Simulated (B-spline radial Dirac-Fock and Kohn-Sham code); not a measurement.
## X-ray scattering factor of Es⁶⁹⁺

System: Es⁶⁹⁺ in the configuration [Ar] 3d10 4s2.

Input file task.json (cfg lists n, l and occupation; rrms is the nuclear radius in fm):

```json
{"items": [{
  "Z": 99,
  "q": 69,
  "cfg": [[1, 0, 2], [2, 0, 2], [2, 1, 6], [3, 0, 2], [3, 1, 6], [3, 2, 10], [4, 0, 2]],
  "A": 252,
  "rrms": 5.8505,
  "do": ["scatter"],
  "s": [0.0, 0.05, 0.1, 0.15, 0.2, 0.25, 0.3, 0.35, 0.4, 0.45, 0.5, 0.6, 0.7, 0.8, 0.9, 1.0, 1.1, 1.2, 1.4, 1.6, 1.8, 2.0, 2.5, 3.0, 3.5, 4.0, 5.0, 6.0],
  "pz": [0, 0.1, 0.15, 0.22, 0.32, 0.46, 0.68, 0.99, 1.5, 2.1, 3.1, 4.6, 6.7, 9.9, 15.0, 21.0, 31.0, 46.0, 67.0, 98.0, 140.0],
  "hv_scatter": [1000, 2000, 5000, 8047.8, 10000, 17479.3, 100000, 1000000]
}]}
```

Run with: `python xray_run.py task.json out`

The computed values come from a radial finite-basis atomic code: relativistic Hartree-Fock (Dirac-Fock) wave functions, averaged over the configuration. f₀ is the Fourier transform of the spherical electron density, S the Waller-Hartree incoherent function, and s = sin θ/λ.

| s (Å⁻¹) | f₀ | S |
| --- | --- | --- |
| 0 | 30.000 | 0.000 |
| 0.05 | 29.991 | 0.011 |
| 0.1 | 29.963 | 0.042 |
| 0.15 | 29.916 | 0.095 |
| 0.2 | 29.851 | 0.168 |
| 0.25 | 29.768 | 0.261 |
| 0.3 | 29.668 | 0.373 |
| 0.35 | 29.549 | 0.503 |
| 0.4 | 29.414 | 0.651 |
| 0.45 | 29.261 | 0.814 |
| 0.5 | 29.093 | 0.992 |
| 0.6 | 28.709 | 1.388 |
| 0.7 | 28.267 | 1.828 |
| 0.8 | 27.772 | 2.302 |
| 0.9 | 27.230 | 2.800 |
| 1 | 26.646 | 3.313 |
| 1.1 | 26.027 | 3.835 |
| 1.2 | 25.378 | 4.361 |
| 1.4 | 24.015 | 5.407 |
| 1.6 | 22.602 | 6.436 |
| 1.8 | 21.177 | 7.443 |
| 2 | 19.771 | 8.429 |
| 2.5 | 16.477 | 10.784 |
| 3 | 13.641 | 12.912 |
| 3.5 | 11.311 | 14.767 |
| 4 | 9.466 | 16.390 |
| 5 | 7.009 | 19.130 |
| 6 | 5.696 | 21.292 |

f₀ starts at the number of electrons, 30, and has fallen to half at s ≈ 2.76 Å⁻¹. The sum of ⟨r²⟩ over the electrons is 0.5062 bohr².
